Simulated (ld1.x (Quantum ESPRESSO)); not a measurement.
## Building the TM potential for rhodium (Rh) (PBE, fully relativistic).

* Element: Rh (Z = 45)
* Generator: ld1.x (Quantum ESPRESSO) 7.5
* Type: norm-conserving Troullier–Martins (Kleinman–Bylander form)
* Functional: PBE
* Relativity: fully relativistic
* Frozen core: [Ar] 3d10
* Valence charge: 17
* Reference configuration: 4s2 4p6 4d8 5s1 5p0
* Partial waves: 4p (bound): rc 1.50 bohr; 4d (bound): rc 1.35 bohr; 4s (bound): rc 1.24 bohr
* Local potential: the s channel
* Core correction: a·sin(br)/r model core, default radius (core density twice the valence density)

Open shells are filled in proportion to 2j + 1 (rel_dist='average').

Occupied shells without a wave of their own: 5s. They enter only through the test configuration that unscreens the potential, and ld1.x also counts them in the model core charge.

Does the generator finish with these settings?

Yes, a potential is produced.

What does a ghost test show?

No extra level below or beside the all-electron valence levels (p1/2, p3/2, d3/2, d5/2, s, f tested).

Tests: 4s2 4p6 4d8 5s0 5p0; 4s2 4p6 4d7 5s0 5p0; 4s2 4p6 4d6 5s0 5p0; 4s2 4p6 4d8 5s0 5p1; 4s2 4p6 4d8.5 5s0.5 5p0; 4s1 4p6 4d8 5s1 5p0; 4s2 4p6 4d7 5s1 5p1. Which has the largest error in its energy relative to the reference configuration, and how large is it?

4s2 4p6 4d6 5s0 5p0, with -989 meV (all-electron minus pseudo) on +59.47 eV.

ld1.x takes every shell without a wave as core, so the model core holds the 5s electrons as well and exchange and correlation see them twice. This cancels in the reference configuration, but the file is broken for other ones, and its errors say nothing about a proper core correction.

The calculation behind this took 2.4 s of wall time on one thread (processor not recorded).
